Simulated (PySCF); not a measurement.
# Exercise with solution: chemical shift, span and skew from a shielding tensor

Ga2(mu-F)2(AsH2)2F2 (As₂F₄Ga₂H₄), SMILES [F][Ga]([F])[AsH2].[F][Ga]([F])[AsH2] (of the two monomers; the molecule is their dimer, bridged by the fluorines F7 and F11, with terminal AsH2 groups), neutral, multiplicity 1. Atoms are numbered in the order given.

```xyz
12

Ga     0.6926    -1.3213     0.0155
Ga    -0.6926     1.3213     0.0155
As    -0.4073    -3.4341    -0.0830
H      0.2548    -3.8138     1.2391
H     -1.6052    -2.8137     0.6291
F      2.4104    -0.9832     0.0278
F      0.0000     0.0000    -1.2140
As     0.4073     3.4341    -0.0830
H     -0.2548     3.8138     1.2391
H      1.6052     2.8137     0.6291
F      0.0000     0.0000     1.2449
F     -2.4104     0.9832     0.0278
```
Charge 0, spin multiplicity 1.

Coordinates come from a PBE0-D3(BJ)/def2-SVP optimisation. The isomer is the one that the SMILES or the coordinates give; other isomers of the formula were not compared.

GIAO shieldings from B3LYP/pcSseg-1 run with PySCF, non-relativistic, no solvent. The symmetric part of the tensor of F7 has the principal values 204.3, 332.2, 356.4 ppm. The same nucleus in CFCl3 has σ = 161.7 ppm at this level (PySCF, at its B3LYP-D3(BJ)/def2-TZVP geometry).

**Question.** Work out the isotropic shielding, the ¹⁹F shift against CFCl3, the span and the skew.

**Answer.** 
σ(iso) = (σ11 + σ22 + σ33)/3 = 297.6 ppm. δ = σ(ref) − σ(iso) = 161.7 − (297.6) = -135.9 ppm.
Span Ω = σ33 − σ11 = 152.1 ppm. Skew κ = 3(σ(iso) − σ22)/Ω = -0.68. Tumbling in solution averages the tensor to δ; in a static solid the shielding alone would spread this spin-1/2 line over Ω.
